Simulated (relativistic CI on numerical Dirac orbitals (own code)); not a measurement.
Level scheme of Bk XCII

These numbers are calculated, not measured: Dirac-Coulomb-Breit CI, separate exchange-only KLI orbitals for each configuration, model QED, unscaled Slater integrals (own radial code, finite nucleus).

Configurations in the expansion (outside the closed core 1s2): 2s2.2p2, 2s.2p3, 2p4, 2s2.2p.3s, 2s2.2p.3p, 2p3.3s, 2s2.2p.3d, 2p3.3p, 2p3.3d, 2s.2p2.3s, 2s.2p2.3p, 2s.2p2.3d, 2s2.2p.4s, 2s2.2p.4p, 2s2.2p.4d, 2s2.2p.4f. Levels of other configurations are missing.

The lowest level is 2s2.2p2 3P_0, with 67 % of that term; Hund's rules for 2s2.2p2 give 3P with J = 0, in agreement.

```csv
No.,Configuration,Term,J,E (Ry),%,Next component (%),Lifetime (s),jj configuration (%)
1,2s2.2p2,3P,0,0.00,67,33 1S,,2p1/2^2 (100)
2,2s2.2p2,3P,1,382.45,100,,1.27e-12,2p1/2 2p3/2 (100)
3,2s2.2p2,1D,2,383.58,66,34 3P,7.03e-11,2p1/2 2p3/2 (100)
4,2s.2p3,3P°,2,418.38,50,24 5S°,1.39e-11,2s 2p3/2 (100)
5,2s.2p3,1P°,1,428.01,32,29 3D°,4.52e-15,2s 2p3/2 (100)
6,2s2.2p2,3P,2,770.65,66,34 1D,3.78e-13,2p3/2^2 (99)
7,2s2.2p2,1S,0,777.67,67,33 3P,3.61e-13,2p3/2^2 (99)
8,2s.2p3,5S°,2,798.46,51,46 3D°,1.82e-14,2s 2p1/2 2p3/2^2 (100)
9,2s.2p3,3D°,3,801.79,100,,1.93e-14,2s 2p1/2 2p3/2^2 (100)
10,2s.2p3,3P°,0,810.01,100,,5.85e-15,2s 2p1/2 2p3/2^2 (100)
11,2s.2p3,3S°,1,812.36,54,44 3D°,2.97e-15,2s 2p1/2 2p3/2^2 (100)
12,2s.2p3,1D°,2,812.60,74,21 3D°,3.01e-15,2s 2p1/2 2p3/2^2 (100)
13,2s.2p3,3P°,1,813.14,65,33 1P°,5.55e-15,2s 2p1/2 2p3/2^2 (100)
14,2p4,3P,2,850.57,67,33 1D,3.07e-15,2p3/2^2 (99)
15,2p4,1S,0,857.74,65,34 3P,2.92e-15,2p3/2^2 (99)
16,2s.2p3,3P°,2,1193.38,50,21 5S°,6.01e-15,2s 2p3/2^3 (100)
17,2s.2p3,1P°,1,1202.95,34,27 3D°,2.50e-15,2s 2p3/2^3 (100)
18,2p4,3P,1,1236.07,100,,1.99e-15,2p1/2 2p3/2^3 (100)
19,2p4,1D,2,1237.21,67,33 3P,2.02e-15,2p1/2 2p3/2^3 (100)
20,2s2.2p.3s,3P°,0,1494.37,100,,9.92e-16,2p1/2 3s (100)
21,2s2.2p.3s,3P°,1,1494.61,67,33 1P°,8.51e-16,2p1/2 3s (100)
22,2s2.2p.3p,3D,1,1504.36,74,22 1P,6.05e-14,2p1/2 3p1/2 (100)
23,2s2.2p.3p,3P,0,1510.62,66,33 1S,3.31e-14,2p1/2 3p1/2 (99)
24,2s.2p2.3s,5P,1,1528.18,39,33 3S,9.88e-16,2s 2p1/2^2 3s (100)
25,2s.2p2.3s,3P,0,1532.95,67,32 1S,1.03e-15,2s 2p1/2^2 3s (99)
26,2s.2p2.3p,3P°,1,1539.28,33,19 5D°,5.35e-16,2s 2p1/2^2 3p1/2 (100)
27,2s.2p2.3p,3P°,0,1539.56,54,39 5D°,4.88e-14,2s 2p1/2^2 3p1/2 (100)
28,2s2.2p.3p,3D,2,1620.08,51,33 1D,2.28e-14,2p1/2 3p3/2 (100)
29,2s2.2p.3p,3P,1,1620.21,49,30 3S,2.74e-14,2p1/2 3p3/2 (100)
30,2s2.2p.3d,3F°,2,1626.53,75,20 1D°,1.21e-15,2p1/2 3d3/2 (100)
31,2p4,3P,0,1628.50,66,34 1S,1.49e-15,2p3/2^4 (100)
32,2s2.2p.3d,3D°,1,1628.65,50,33 1P°,1.33e-16,2p1/2 3d3/2 (100)
33,2s2.2p.3d,3P°,2,1652.93,24,19 2s.2p2.3p 3P°,4.16e-16,2p1/2 3d5/2 (50)
34,2s2.2p.3d,3F°,3,1654.21,45,33 1F°,2.12e-16,2p1/2 3d5/2 (100)
35,2s.2p2.3p,3D°,1,1654.85,29,27 3P°,7.49e-16,2s 2p1/2^2 3p3/2 (100)
36,2s2.2p.3d,3P°,2,1655.19,24,19 2s.2p2.3p 3P°,4.12e-16,2p1/2 3d5/2 (50)
37,2s.2p2.3d,3D,1,1660.64,49,33 5F,1.27e-15,2s 2p1/2^2 3d3/2 (100)
38,2s.2p2.3d,3D,2,1660.97,30,17 3F,1.12e-15,2s 2p1/2^2 3d3/2 (100)
39,2s.2p2.3d,3D,3,1687.40,40,16 5D,2.11e-16,2s 2p1/2^2 3d5/2 (100)
40,2s.2p2.3d,3D,2,1689.03,27,24 3F,2.10e-16,2s 2p1/2^2 3d5/2 (100)
41,2s2.2p.3s,3P°,2,1884.49,99,1 2p3.3s 3P°,1.36e-15,2p3/2 3s (99)
42,2s2.2p.3s,1P°,1,1885.50,66,33 3P°,7.06e-16,2p3/2 3s (99)
43,2s2.2p.3p,3D,2,1896.93,48,33 1D,3.03e-14,2p3/2 3p1/2 (98)
44,2s2.2p.3p,3P,1,1896.94,49,28 3S,2.78e-14,2p3/2 3p1/2 (98)
45,2s.2p2.3s,5P,2,1908.55,83,8 3P,1.62e-15,2s 2p1/2 2p3/2 3s (99)
46,2s.2p2.3s,3D,3,1911.56,65,35 5P,1.42e-15,2s 2p1/2 2p3/2 3s (100)
47,2s.2p2.3s,3P,1,1911.85,62,21 5P,7.44e-16,2s 2p1/2 2p3/2 3s (99)
48,2s.2p2.3s,3D,2,1914.75,38,37 3P,7.69e-16,2s 2p1/2 2p3/2 3s (100)
49,2s.2p2.3p,5P°,1,1919.17,39,30 5D°,1.43e-15,2s 2p1/2 2p3/2 3p1/2 (100)
50,2s.2p2.3p,5D°,2,1919.99,44,27 3D°,8.05e-16,2s 2p1/2 2p3/2 3p1/2 (100)
51,2s.2p2.3s,3D,1,1921.11,49,44 1P,6.40e-16,2s 2p1/2 2p3/2 3s (100)
52,2s.2p2.3s,3P,0,1921.22,100,,6.23e-16,2s 2p1/2 2p3/2 3s (100)
53,2s.2p2.3p,3D°,3,1922.14,32,29 3F°,5.56e-16,2s 2p1/2 2p3/2 3p1/2 (100)
54,2s.2p2.3s,1D,2,1922.33,41,37 3P,1.16e-15,2s 2p1/2 2p3/2 3s (100)
55,2s.2p2.3s,3P,1,1922.35,75,14 5P,1.31e-15,2s 2p1/2 2p3/2 3s (100)
56,2s.2p2.3p,3P°,2,1927.77,44,15 3D°,7.29e-16,2s 2p1/2 2p3/2 3p1/2 (100)
57,2s.2p2.3p,3D°,1,1930.81,58,16 3P°,5.35e-16,2s 2p1/2 2p3/2 3p1/2 (100)
58,2s.2p2.3p,3P°,0,1930.84,50,27 5D°,4.91e-16,2s 2p1/2 2p3/2 3p1/2 (100)
59,2s.2p2.3p,3F°,2,1930.88,43,25 3D°,8.42e-16,2s 2p1/2 2p3/2 3p1/2 (100)
60,2s.2p2.3p,1P°,1,1937.31,29,27 3D°,6.84e-16,2s 2p1/2 2p3/2 3p1/2 (99)
61,2p3.3s,3P°,2,1956.40,49,23 5S°,1.50e-15,2p3/2 3s (99)
62,2p3.3s,1P°,1,1957.48,32,27 3D°,7.51e-16,2p3/2 3s (99)
63,2p3.3p,3D,2,1966.21,25,22 1D,3.38e-16,2p3/2 3p1/2 (99)
64,2p3.3p,3P,1,1966.26,32,19 5P,3.38e-16,2p3/2 3p1/2 (99)
65,2s2.2p.4s,3P°,0,2004.66,100,,1.28e-15,2p1/2 4s (100)
66,2s2.2p.4s,3P°,1,2004.72,67,33 1P°,1.25e-15,2p1/2 4s (100)
67,2s2.2p.3p,3D,3,2008.68,99,1 2p3.3p 3D,1.76e-14,2p3/2 3p3/2 (99)
68,2s2.2p.4p,3D,1,2008.68,46,21 2s2.2p.3p 1P,3.57e-15,2p1/2 4p1/2 (62)
69,2s2.2p.3p,1P,1,2008.88,34,28 2s2.2p.4p 3D,5.18e-15,2p3/2 3p3/2 (61)
70,2s2.2p.4p,3P,0,2010.77,64,32 1S,2.52e-15,2p1/2 4p1/2 (97)
```

Energies count from the lowest computed level; ° marks odd parity; lifetimes are radiative, by E1, M1, E2, M2 decay to levels of this space only. Filled j subshells are mostly left out of the jj labels.

The mean weight of the leading LS term, summed over parents, in these 70 levels is 57 %, and that of the leading jj configuration (from the same eigenvectors) 97 %, so jj coupling describes them better and the LS labels are nominal.

At this charge energies of transitions that change n are usually good to better than 1 %, and those within a shell (Δn = 0) to a few per cent.

LS names give the leading component of a level, which can be under half, so a name can repeat, a term be missing and a line seem to break the LS rules.

Time and hardware: the run behind this took 2.1 s (wall time) on one thread (processor not recorded).
